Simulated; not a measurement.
The mendelevium ion Md14+, 87 electrons, occupied as [Hg] 5f6 6p1. All-electron calculation, Dirac Kohn-Sham, relativistic LDA (MacDonald-Vosko exchange, VWN5 correlation), spin-unpolarised, spherical densities, finite nucleus; open shells fill j = l - 1/2 first; Fermi nuclear charge, rms radius 5.89 fm (estimated from 0.836 A^(1/3) + 0.57 fm). Program: a radial shooting solver on a logarithmic mesh with Libxc functionals.

Spin-orbit splittings of the eigenvalues, e(l+1/2) - e(l-1/2), with zeta = 2 splitting/(2l+1) and mean radii in bohr:

shell  occ.  splitting (eV)  zeta (eV)  <r> j=l-1/2  <r> j=l+1/2
2p        6            6050       4034      0.03901      0.05047
3p        6            1430      953.4       0.1194       0.1398
3d       10           274.7      109.9       0.1198       0.1257
4p        6           391.3      260.8       0.2720       0.3109
4d       10           69.60      27.84       0.3039       0.3150
4f       14           19.59      5.597       0.2965       0.3018
5p        6           105.5      70.33       0.5687       0.6453
5d       10           16.40      6.562       0.6919       0.7152
5f        6           3.302     0.9433       0.8389       0.8512
6p        1           28.60      19.07        1.140        1.266

Timing: the calculation behind this needed 0.17 s of wall time on one thread (processor not recorded).
